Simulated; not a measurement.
All-electron atom: Cf74+ in [Ar] 3d6 (the NIST ground configuration).

Method: scalar-relativistic Kohn-Sham, PBE, spin-unpolarised, spherical densities, point nucleus; computed with a radial shooting solver on a logarithmic mesh with Libxc functionals.

Energy parts (Ry):
total: -53928.2344
kinetic: 67707.2883
electron-nucleus: -127316.8342
Hartree: 6300.7158
exchange-correlation: -619.4043

Orbitals (lengths in bohr, moments of r in powers of bohr; r(max) is where P^2 peaks; r(90%) holds 90 % of the orbital's charge):
| orbital | occ. | eigenvalue (Ry) | <1/r> | r(90%) | r(max) |
|---|---|---|---|---|---|
| 1s | 2 | -10408.26 | 139.0 | 0.0231 | 0.007183 |
| 2s | 2 | -2327.941 | 32.90 | 0.0810 | 0.04352 |
| 2p | 6 | -1963.592 | 26.32 | 0.0803 | 0.03795 |
| 3s | 2 | -872.3381 | 12.47 | 0.190 | 0.1216 |
| 3p | 6 | -770.1028 | 10.66 | 0.199 | 0.1252 |
| 3d | 6 | -698.9207 | 9.813 | 0.185 | 0.1015 |
| 4s | 0 | -446.0742 | 6.278 | 0.354 | 0.2508 |
| 4p | 0 | -406.4268 | 5.584 | 0.373 | 0.2635 |

The highest occupied level is 3d at -9509.3 eV. The density falls to 0.001 e/bohr^3 at r = 0.46 bohr. Summed over all electrons, <r^2> = 0.2890 bohr^2, which gives a Langevin (diamagnetic) susceptibility term of -0.229 x 10^-6 cm^3/mol. For comparison, the ionisation energy in NIST's Atomic Spectra Database is 9480 eV (theoretical). In exact Kohn-Sham theory the highest level is minus the ionisation energy, but local and semilocal functionals leave it too shallow, through self-interaction and a potential that decays too fast; potentials with the right tail come closer.

Beside tabulated values, note that spin-unpolarised runs miss the spin-polarisation part of the exchange energy of open shells, and scalar-relativistic runs lack spin-orbit coupling.

Run time: the calculation behind this took 0.08 s (wall time) on one thread (processor not recorded).
